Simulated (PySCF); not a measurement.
In(Cl)3(SH2) (Cl3H2InS), SMILES S.[Cl][In]([Cl])[Cl] (of its parts, which are bonded in the computed structure), neutral, multiplicity 1.

Geometry: PBE-D3(BJ)/def2-SVP. The structure was generated by enumeration; whether it is a known compound was not checked. The def2 effective core potentials stand for the cores of In; spin–orbit coupling is left out.

Calculation: PBE-D3(BJ)/def2-SVP run with PySCF.

Frequencies are harmonic and unscaled.

| mode | ν (cm⁻¹) | IR (km/mol) | moving atoms (share of kinetic energy) |
|---|---|---|---|
| 1 | 46 | 0.3 | Cl 40 %, S 35 %, H 15 %, In 11 % |
| 2 | 59 | 0.9 | Cl 47 %, S 43 % |
| 3 | 84 | 3.7 | Cl 84 %, In 13 % |
| 4 | 89 | 8.7 | Cl 82 %, In 17 % |
| 5 | 105 | 26.9 | Cl 60 %, In 31 %, S 8 % |
| 6 | 163 | 21.0 | H 86 % |
| 7 | 178 | 9.0 | S 73 %, In 21 % |
| 8 | 316 | 4.0 | Cl 98 % |
| 9 | 357 | 51.7 | Cl 70 %, In 26 % |
| 10 | 371 | 64.2 | Cl 66 %, In 27 % |
| 11 | 423 | 79.7 | H 86 % |
| 12 | 458 | 0.9 | H 93 % |
| 13 | 1140 | 0.0 | H 97 % |
| 14 | 2572 | 10.9 | H 97 % |
| 15 | 2595 | 15.9 | H 97 % |
